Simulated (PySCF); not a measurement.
## Ionisation energy of No⁶⁷⁺ by level of theory

No⁶⁷⁺ [Ar] 3d10 4s2 4p5 (2P) → No⁶⁸⁺ [Ar] 3d10 4s2 4p4 (3P), as a difference of total energies. Computed with PySCF 2.14 in an even-tempered Gaussian basis (17 s from 11 bohr⁻², ratio 2.5; 11 p from 15 bohr⁻², ratio 2.5; 7 d from 26 bohr⁻², ratio 2.5; 4 f from 72 bohr⁻², ratio 2.7; 4 g from 110 bohr⁻², ratio 2.7), with the non-relativistic Hamiltonian (point nucleus). Correlated levels: outer shells: [Ne] frozen; virtual orbitals above 40 to 60 times the deepest correlated orbital energy dropped. The calculations carry no spin-orbit coupling.

```tsv
method	ionisation energy (eV)
UHF	4798.4
LDA	4802.7
PBE	4801.9
PBE0	4801.5
r2SCAN	4801.4
B3LYP	4802.0
B97-3	4801.5
MP2 (outer shells)	4800.0
SCS-MP2 (outer shells)	4799.8
```

Spin-orbit coupling is strong in these open shells (close to jj coupling). The scalar numbers leave it out and a first-order estimate fails, so it can dominate the gap to the real levels.

The gap to the reference is mostly relativistic.

For comparison: 4930 ± 40 eV (theoretical estimate listed by NIST; NIST Atomic Spectra Database, ionization energies).
